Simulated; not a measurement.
H6NSi2, SMILES `[SiH3][N+][SiH3]` (charge 1, multiplicity 3).

Z-matrix (Å, degrees):
```
N
Si 1 1.7875
H 2 1.4770 1 103.08
H 2 1.4770 3 115.04 1 111.40
H 2 1.4770 3 115.04 4 137.20
Si 1 1.7875 4 145.85 2 179.99
H 6 1.4770 1 103.08 4 79.09
H 6 1.4770 7 115.04 1 -111.40
H 6 1.4770 7 115.04 8 -137.20
```
Charge +1, spin multiplicity 3.

**Question.** Give the natural occupations of the active orbitals, the CASSCF energy and the corrected energy for frozen-core fic-MRCISD+Q@CASSCF(6e,6o)/cc-pVTZ // B3LYP-D3(BJ)/def2-TZVP.

**Answer.** 
```json
{
  "natural_occupations": "1.98, 1.98, 1.00, 1.00, 0.02, 0.02",
  "CASSCF energy": "-635.5900 Ha",
  "corrected_energy": "-635.9970 Ha",
  "weight_of_the_reference": "0.877"
}
```
